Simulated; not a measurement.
Someone proposes this structure and relaxes it. TiF(OH)3, start shape: trigonal monopyramidal, O at the apex.

```xyz
8

Ti    -0.0614    -0.2967    -0.6116
O     -0.0614    -0.2967     1.6299
H     -0.9405    -0.2967     2.0398
O      2.1801    -0.2967    -0.6116
H      2.5900    -0.2967     0.2675
O     -1.1821     1.6445    -0.6116
H     -1.3871     1.9995    -1.4907
F     -1.1375    -2.1606    -0.6116
```
Charge 0, spin multiplicity 1.

Q: Where does a relaxation with PBE0/def2-TZVP, restricted as run take it?

A: After 17 energy evaluations the energy has fallen by 154.0 kcal/mol and the intended bonds are there, in a shape that is tetrahedral. The end point (C3): minimum.

Final distances Ti1–O2 1.789 Å, Ti1–O4 1.789 Å, Ti1–O6 1.789 Å, Ti1–F8 1.771 Å; angles at Ti1 109, 109, 109, 110, 110, 110°.

Bonds are judged by distance (1.2 times the sum of covalent radii, 1.32 for bridging hydrogen, 1.5 where pieces are held stiffly; atoms across a flat four-ring of two O, N, S or halogen bridges, and doubly bridged s-block atoms, are not joined).
